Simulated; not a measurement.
Ionisation of the polonium ion Po+, [Hg] 6p3, to [Hg] 6p2 as the strength of local exchange is varied. Calculated with a radial shooting solver on a logarithmic mesh with Libxc functionals: Dirac Kohn-Sham, Slater X-alpha exchange (alpha = 2/3 is LDA exchange), no correlation, spin-unpolarised, spherical densities, finite nucleus; open shells are shared between the two j in proportion to 2j + 1; Fermi nuclear charge, rms radius 5.5628 fm.

\begin{tabular}{lrrrrr}
alpha & E(Po+) (hartree) & exchange (hartree) & IE (eV) & -e of the level emptied (eV) & <r> of it (bohr) \\ \hline
0.556 & -22155.4848 & -320.9726 & 15.138 & 10.304 (6p3/2) & 2.825 \\
0.622 & -22193.6193 & -359.7044 & 15.808 & 10.891 (6p3/2) & 2.778 \\
0.667 & -22219.6585 & -386.1891 & 16.273 & 11.300 (6p3/2) & 2.747 \\
0.694 & -22235.2969 & -402.1097 & 16.555 & 11.549 (6p3/2) & 2.729 \\
0.718 & -22249.2072 & -416.2801 & 16.808 & 11.772 (6p3/2) & 2.713 \\
0.727 & -22254.4258 & -421.5985 & 16.903 & 11.856 (6p3/2) & 2.707 \\
0.898 & -22353.8157 & -523.1207 & 18.764 & 13.511 (6p3/2) & 2.602 \\
\end{tabular}

NIST Atomic Spectra Database: 19 +/- 1.7 eV (semi-empirical). The central value is not met in this range of alpha. Spin polarisation and multiplet splitting are left out, so open shells lie too high by an amount that depends on their filling. Sharing an open shell by 2j + 1 raises it above the true ground level by a part of the spin-orbit splitting, which enters the differences from NIST.

Beside tabulated values, note that spin-unpolarised runs miss the spin-polarisation part of the exchange energy of open shells.

Cost: 14 timed runs behind this needed 0.23 to 0.26 s of wall time each (median 0.24 s), on one thread (processor not recorded).
